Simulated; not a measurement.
Sn2+, configuration [Kr] 4d9 5s2 5p1 (not the ground configuration).

All-electron calculation, Dirac Kohn-Sham, BP86, spin-unpolarised, spherical densities, finite nucleus; open shells fill j = l - 1/2 first; Fermi nuclear charge, rms radius 4.6519 fm. Program: a radial shooting solver on a logarithmic mesh with Libxc functionals.

Energy parts (Ry):
total: -12356.42207
kinetic: 13010.88674
electron-nucleus: -29905.80523
Hartree: 4869.42656
exchange-correlation: -330.93014

Orbitals (lengths in bohr, moments of r in powers of bohr; <r^-3> diverges for s and p1/2; r(90%) holds 90 % of the orbital's charge):
| orbital | occ. | eigenvalue (Ry) | r(90%) | <1/r> | <r^-3> | <r^4> | small-component weight |
|---|---|---|---|---|---|---|---|
| 1s1/2 | 2 | -2133.272 | 0.0522 | 53.09 | - | 3.405e-06 | 3.37e-02 |
| 2s1/2 | 2 | -323.5926 | 0.194 | 12.31 | - | 0.0005911 | 7.14e-03 |
| 2p1/2 | 2 | -302.4045 | 0.173 | 12.29 | - | 0.0003810 | 7.16e-03 |
| 2p3/2 | 4 | -285.4461 | 0.181 | 11.45 | 4302 | 0.0004479 | 6.84e-03 |
| 3s1/2 | 2 | -63.98417 | 0.499 | 4.352 | - | 0.02645 | 2.06e-03 |
| 3p1/2 | 2 | -55.37586 | 0.497 | 4.260 | - | 0.02567 | 2.01e-03 |
| 3p3/2 | 4 | -52.27857 | 0.512 | 4.053 | 801.0 | 0.02913 | 1.92e-03 |
| 3d3/2 | 4 | -37.06247 | 0.493 | 3.899 | 125.8 | 0.02489 | 1.80e-03 |
| 3d5/2 | 6 | -36.42305 | 0.498 | 3.846 | 117.4 | 0.02590 | 1.78e-03 |
| 4s1/2 | 2 | -11.66546 | 1.18 | 1.715 | - | 0.8362 | 5.62e-04 |
| 4p1/2 | 2 | -8.78799 | 1.26 | 1.601 | - | 1.094 | 5.03e-04 |
| 4p3/2 | 4 | -8.22149 | 1.30 | 1.535 | 146.6 | 1.249 | 4.77e-04 |
| 4d3/2 | 4 | -3.68608 | 1.63 | 1.261 | 16.37 | 3.051 | 3.39e-04 |
| 4d5/2 | 5 | -3.60484 | 1.65 | 1.245 | 15.13 | 3.205 | 3.32e-04 |
| 5s1/2 | 2 | -2.12070 | 3.09 | 0.6078 | - | 38.89 | 9.56e-05 |
| 5p1/2 | 1 | -1.50195 | 3.62 | 0.5168 | - | 73.08 | 7.05e-05 |
| 5p3/2 | 0 | -1.44153 | 3.72 | 0.4991 | 15.68 | 82.24 | 6.67e-05 |
| 6s1/2 | 0 | -0.69668 | 6.97 | 0.2654 | - | 1020 | 2.49e-05 |

The highest occupied level is 5p1/2 at -20.435 eV. The density falls to 0.001 e/bohr^3 at r = 3.89 bohr.

Run on one thread of a shared host, so times are rough (Intel(R) Xeon(R) Platinum 8375C CPU @ 2.90GHz): 0.14 s of CPU time, 0.14 s wall, 15 iterations on 2299 mesh points.
